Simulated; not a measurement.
Reactions of `CB(O)[SeH]`.

Program: an electronic-structure code. Geometries: PBE0-D4/def2-TZVP. ΔE: electronic, gas phase. CBS: MP2 limit from def2 TZ/QZ plus the TZ coupled-cluster correction, frozen cores. This one scheme is used for every species. Double bonds are as drawn, so ΔE can hold a change between cis and trans. Functionals use def2-TZVPP. For Se outer-core shells are correlated without core-valence functions, which leaves a few kJ/mol of doubt a bond. Scalar relativity is left out up to krypton. One conformer a species, not always the lowest.

| reaction | HF/CBS(def2) (kJ/mol) | PBE-D4 (kJ/mol) | B2PLYP (kJ/mol) | ωB97X-V (kJ/mol) | CCSD(T)/CBS(def2) (kJ/mol) |
| --- | --- | --- | --- | --- | --- |
| `CB(O)[SeH]` + `NC/C=C\F` → `CB(O)/C=C/F` + `NC[SeH]` | 53 | 51 | 51 | 54 | 56 |
| `CB(O)[SeH]` + `C[Se]CN` → `NCB(O)[SeH]` + dimethyl selenide | 26 | 33 | 31 | 29 | 30 |
| `CB(O)[SeH]` + `C[SiH2][SiH](O)Cl` → `CB(C)[SeH]` + `O[SiH2][SiH](O)Cl` | 34 | 43 | 37 | 39 | 36 |
| `CB(O)[SeH]` + `NCS` → `NC[SeH]` + `CB(O)S` | -11 | -13 | -13 | -12 | -10 |
| `CB(O)[SeH]` + `CC(C)=N` → `CC(=N)C[SeH]` + `CBO` | 111 | 111 | 110 | 109 | 110 |
| `CB(O)[SeH]` + `[CH3][Al-]1([Cl])[O]C=CC=[O+]1` → `CB(Cl)[SeH]` + `[CH3][Al-]1([OH])[O]C=CC=[O+]1` | 90 | 71 | 73 | 78 | 73 |
| `CB(O)[SeH]` + `[CH3][AlH][CH]=N` → `CBO` + `[CH3][AlH][C](=N)[SeH]` | 78 | 53 | 62 | 68 | 67 |
| `CB(O)[SeH]` + `FC1C[SiH2]1` → `FC1([SeH])C[SiH2]1` + `CBO` | 101 | 93 | 94 | 93 | 94 |
| `CB(O)[SeH]` + CH₄ → `CB(C)[SeH]` + H₂O | 134 | 119 | 128 | 124 | 117 |
| `CB(O)[SeH]` + NH₃ → `CB(N)O` + H₂Se | -58 | -39 | -47 | -47 | -41 |

Largest T1 diagnostic: 0.017, for `[CH3][Al-]1([OH])[O]C=CC=[O+]1`.

Wall-clock times of runs on species here (3 to 15 atoms): PBE-D4/def2-TZVPP single point (27 runs), 0.25 to 14 s each on 2 to 4 threads, plus one NVIDIA H100 GPU for 2 of the runs; PBE0-D4/def2-TZVP vibrational analysis (22 runs), 0.8 s to 4.8 min each on 2 to 4 threads, plus one NVIDIA H100 GPU for 2 of the runs. They ran on various AMD EPYC, Arm Neoverse and Intel Xeon processors (where recorded). Some hosts and some GPUs were shared with other jobs. The program was a development build.
